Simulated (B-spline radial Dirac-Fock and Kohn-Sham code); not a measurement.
# Form factor and incoherent scattering function of Tl⁺

System: Tl⁺, configuration [Xe] 4f14 5d10 6s1 6p1 (an excited configuration).

Input file task.json (cfg lists n, l and occupation; rrms is the nuclear radius in fm):

```json
{"items": [{
  "Z": 81,
  "q": 1,
  "cfg": [[1, 0, 2], [2, 0, 2], [2, 1, 6], [3, 0, 2], [3, 1, 6], [3, 2, 10], [4, 0, 2], [4, 1, 6], [4, 2, 10], [4, 3, 14], [5, 0, 2], [5, 1, 6], [5, 2, 10], [6, 0, 1], [6, 1, 1]],
  "A": 205,
  "rrms": 5.4759,
  "do": ["scatter"],
  "s": [0.0, 0.05, 0.1, 0.15, 0.2, 0.25, 0.3, 0.35, 0.4, 0.45, 0.5, 0.6, 0.7, 0.8, 0.9, 1.0, 1.1, 1.2, 1.4, 1.6, 1.8, 2.0, 2.5, 3.0, 3.5, 4.0, 5.0, 6.0],
  "pz": [0, 0.1, 0.14, 0.2, 0.29, 0.42, 0.6, 0.85, 1.2, 1.7, 2.5, 3.6, 5.1, 7.3, 10.0, 15.0, 21.0, 30.0, 43.0, 62.0, 88.0],
  "hv_scatter": [5000, 8047.8, 10000, 17479.3, 20000, 30000, 50000, 200000]
}]}
```

Command: `python xray_run.py task.json out`

Method: Dirac-Fock densities. Computed with a radial B-spline solver. f₀ is the Fourier transform of the spherical electron density, S the Waller-Hartree incoherent function, and s = sin θ/λ. The electron scattering factor follows from the Mott-Bethe formula f_e = 0.023934 Å⁻¹·(Z − f₀)/s².

```
s (Å⁻¹)      f₀       S  f_e (Å)
      0  80.000   0.000        –
   0.05  78.985   1.203   19.287
    0.1  76.328   3.839   11.182
   0.15  72.768   6.673    8.757
    0.2  68.858   9.327    7.265
   0.25  64.901  11.797    6.165
    0.3  61.063  14.152    5.302
   0.35  57.445  16.439    4.602
    0.4  54.099  18.676    4.024
   0.45  51.040  20.858    3.541
    0.5  48.257  22.977    3.135
    0.6  43.415  26.951    2.499
    0.7  39.320  30.466    2.036
    0.8  35.751  33.487    1.692
    0.9  32.565  36.091    1.431
      1  29.694  38.399    1.228
    1.1  27.116  40.505    1.066
    1.2  24.828  42.469    0.934
    1.4  21.108  46.069    0.731
    1.6  18.421  49.321    0.585
    1.8  16.522  52.275    0.476
      2  15.129  54.930    0.394
    2.5  12.546  60.201    0.262
      3  10.267  63.842    0.188
    3.5   8.285  66.476    0.142
      4   6.803  68.515    0.111
      5   5.173  71.513    0.073
      6   4.375  73.586    0.051
```

f₀ starts at the number of electrons, 80, and has fallen to half at s ≈ 0.68 Å⁻¹. The sum of ⟨r²⟩ over the electrons is 57.20 bohr². For an ion f_e diverges as s goes to zero, because of the net charge.
